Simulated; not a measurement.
Results of a calculation; reference values are marked as such.
No2+, 100 electrons, occupied as [Hg] 5f14 6p5 7s1 (not the ground configuration). Code: a radial shooting solver on a logarithmic mesh with Libxc functionals. Model: Dirac Kohn-Sham, PBE, spin-unpolarised, spherical densities, finite nucleus; open shells fill j = l - 1/2 first; Fermi nuclear charge, rms radius 5.9 fm (estimated from 0.836 A^(1/3) + 0.57 fm).

Radial electron density D(r) = 4 pi r^2 rho(r):

```
   r/bohr * D(r) (the largest magnitude, 202, reaches the edge; | marks zero)
0.0005792 |     *
0.0007913 |        *
 0.001081 |           *
 0.001477 |                *
 0.002018 |                       *
 0.002779 |                              *
 0.003796 |                                     *
 0.005186 |                                           *
 0.007085 |                                             *
 0.009679 |                                           *
  0.01333 |                                        *
  0.01821 |                                        *
  0.02488 |                                               *
  0.03399 |                                                      *
  0.04643 |                                                  *
  0.06394 |                                            *
  0.08735 |                                                   *
   0.1193 |                                                   *
    0.163 |                                    *
   0.2245 |                                       *
   0.3067 |                                 *
    0.419 |                *
   0.5725 |              *
   0.7821 |           *
    1.077 |     *
    1.471 |  *
     2.01 |*
    2.746 *
    3.752 *
    5.167 *
    7.058 *
```

D(r) has 5 maxima, at r = 0.00714, 0.0359, 0.103, 0.247, 0.554 bohr, and minima at 0.0155, 0.0634, 0.178, 0.516 bohr, inside which lie 2.14, 10.76, 30.31, 64.32 electrons.

Run time: the run behind this took 0.18 s (wall time) on one thread (processor not recorded).
